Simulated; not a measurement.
Computed with an electronic-structure code.

A structure relaxed at PBE0-D4/def2-TZVP, charge 0, multiplicity 1:

```xyz
13

F     0.0199    0.3971   -2.7145
Si   -1.0245    0.3511   -1.4970
N    -0.7336   -0.8730   -0.3600
C     0.3232   -0.9417    0.6345
Si    1.0185    0.7017    1.2590
H    -0.9070    1.6686   -0.8332
H    -2.3530    0.0877   -2.0928
H    -1.1585   -1.7697   -0.5435
H     1.1841   -1.5276    0.2808
H    -0.0443   -1.4563    1.5315
H    -0.0372    1.5397    1.8836
H     2.0389    0.3510    2.2822
H     1.6736    1.4712    0.1693
```

Task: Give its formula and SMILES.

Result: CH8FNSi2, `F[SiH2]NC[SiH3]`.

Task: Point group (tolerance 0.08 Å, 0.16 Å for H)?

Result: C1.

Task: Summarise the bond lengths by kind.

Result: 1 × F–Si 1.605 Å; 1 × N–Si 1.696 Å; 5 × H–Si 1.480 to 1.487 Å; 1 × C–N 1.453 Å; 1 × H–N 1.009 Å; 1 × C–Si 1.891 Å; 2 × C–H 1.098 to 1.100 Å.

Wall time of a run on this molecule (13 atoms): PBE0-D4/def2-TZVP relaxation, 19 s. It ran on 4 threads of Intel Xeon 6975P-C. The host was shared, and the program was a development build.
